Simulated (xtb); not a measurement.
Here is a job for xtb: methane with two unpaired electrons, an excited triplet state (the ground state is a singlet), at a fixed tetrahedral geometry.
```
$ xtb mol.xyz --gfn 2 --uhf 2 --json

# file mol.xyz
5

C     -0.00000000    -0.00000000     0.00000000
H     -0.70640000    -0.28200000    -0.76870000
H      0.11510000     1.07520000     0.00700000
H     -0.36470000    -0.32970000     0.96310000
H      0.95600000    -0.46350000    -0.20140000
```

### Question
What partial charges in atom order does GFN2-xTB (xtb) give?

### Answer
C1 -0.20, H2 0.05, H3 0.05, H4 0.05, H5 0.05

### Question
Give the total energy at the level GFN2-xTB.

### Answer
-3.5386 Eh

### Question
Give the dipole moment at the level GFN2-xTB.

### Answer
0.00 D. xtb's fractional occupations spread the hole evenly over the three near-degenerate top valence orbitals, which keeps the tetrahedral symmetry.
